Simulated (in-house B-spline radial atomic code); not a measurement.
Whole-atom quantities along the 111-electron series, configuration [Rn] 5f14 6d10 7s1. Computed with a radial B-spline atomic code at the basis-set limit: non-relativistic Hartree-Fock, average of the configuration, point nuclei.

For ions that NIST doesn't list, the configuration is carried over from the isoelectronic series.

This level leaves out relativity, spin-orbit splitting included, which matters for heavy ions.

```
 ion    Z  E/Z² (Eh)  Σ<r²> (bohr²)  n(0)/Z³ (bohr⁻³)  Lamb diamagnetic shielding (ppm)  repulsion over attraction
  Rg  111    -3.2527         87.098           0.72618                           15197.5                     0.1566
 Cn+  112          ?              ?                 ?                                 ?                          ?
Fl3+  114          ?              ?                 ?                                 ?                          ?
Mc4+  115    -3.2954         55.486           0.72703                             15909                    0.15433
Lv5+  116    -3.3058         51.677           0.72724                           16085.8                    0.15369
Ts6+  117    -3.3161         48.425           0.72744                           16262.5                    0.15304
Og7+  118    -3.3263         45.592           0.72764                           16438.9                    0.15237
```

Q: Fill in the row of Cn+.

A: E/Z² (Eh): -3.2635; Σ<r²> (bohr²): 73.725; n(0)/Z³ (bohr⁻³): 0.72639; Lamb diamagnetic shielding (ppm): 15376.2; repulsion over attraction: 0.1561.

Q: Fill in the row of Fl3+.

A: E/Z² (Eh): -3.2849; Σ<r²> (bohr²): 60.071; n(0)/Z³ (bohr⁻³): 0.72682; Lamb diamagnetic shielding (ppm): 15731.8; repulsion over attraction: 0.15495.

Q: With what power of Z does the column «Σ<r²> (bohr²)» change over this range?

A: A fit of the logarithm of its size against log Z from Z = 111 to 118 has slope -10.32. Unscreened non-relativistic hydrogenic orbitals would give -2.

Cost: 7 timed runs behind this took 0.11 to 0.16 s of wall time each (median 0.13 s), on one thread (processor not recorded).
